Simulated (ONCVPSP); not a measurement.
**Plane-wave convergence, ONCV potential for silicon (Si)**

| Item | Value |
| --- | --- |
| Element | Si (Z = 14) |
| Generator | ONCVPSP 4.0.1 |
| Type | optimised norm-conserving Vanderbilt (ONCV) |
| Functional | PBE |
| Relativity | scalar-relativistic |
| Frozen core | [Ne] |
| Valence charge | 4 |
| Reference configuration | 3s1.5 3p2.5 |
| Partial waves | 3s: rc 1.90 bohr, ncon 5, nbas 9, qcut 3.1 1/bohr, 3 projectors, debl 3.6 Ha; 3p: rc 1.55 bohr, ncon 4, nbas 7, qcut 4.3 1/bohr, 1 projector |
| Local potential | polynomial inside 1.35 bohr (lpopt 5, dvloc0 3 Ha) |
| Core correction | none |

Task: For each optimised wave give the share of its norm inside rc, the residual kinetic energy above qcut (Ha) and the cutoffs (Ha) for errors of 10, 1, 0.1 and 0.01 mHa per electron.

Result:

```
         wave  norm inside rc  residual KE  10 mHa  1 mHa  0.1 mHa  0.01 mHa
           3s           0.435      8.0e-03     4.5   24.5     55.6      64.1
s projector 2           0.146      2.1e-01    15.0   55.5     73.0      82.3
s projector 3           0.144      7.2e-01    22.7   86.5    102.5     111.3
           3p           0.131      4.2e-04     2.1    3.5     49.5      62.4
```

The occupied waves need 25 Ha and 56 Ha for 1 and 0.1 mHa. The cutoffs count occupied waves only; projector 3 of the s channel, the hardest unoccupied one, needs 86 Ha at the loose tolerance.

The ONCVPSP run behind this took 2.9 s (wall time) on one thread (processor not recorded).
